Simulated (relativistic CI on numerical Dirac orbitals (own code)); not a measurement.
**Th³⁺: 4f photoemission**

Computed with this model: Dirac-Coulomb-Breit CI, separate exchange-only KLI orbitals for each configuration, QED by a radiative potential, valence Slater integrals scaled by 0.9, multiplet model of photoemission in the sudden approximation; configurations [Rn] 5f → [Xe] 4f13 5d10 5f 6s2 6p6; 300 K; Lorentzian 0.7 eV and Gaussian 0.6 eV FWHM. Energies are those of the free ion, without screening or charge transfer. The energies are binding energies and can lie tens of eV above those of solids. S is read from ⟨S²⟩ = S(S + 1).

Field parameters in Wybourne normalisation; cubic f-shell fields have B⁴₄ = √(5/14) B⁴₀ and B⁶₄ = −√(7/2) B⁶₀. The field is a parameter set, without covalency.

free ion: ground-state S = 0.50, centroid 366.52 eV. Peaks (eV, height): 362.6 (100), 372.0 (75).

Oh, B40 = 6090, B60 = 800 cm⁻¹: ground-state S = 0.50, centroid 366.53 eV. Peaks (eV, height): 362.4 (100), 371.7 (69).

Strongest unbroadened transitions for free ion:

```csv
Energy (eV),Relative strength
361.37,15.1
362.09,100.0
362.42,2.2
362.54,36.3
362.86,50.4
362.89,63.5
363.20,4.1
363.37,2.8
363.57,1.6
366.04,1.6
370.94,13.8
371.29,62.3
371.61,3.5
371.95,39.4
372.01,23.1
372.16,5.7
372.21,52.0
381.57,4.1
```
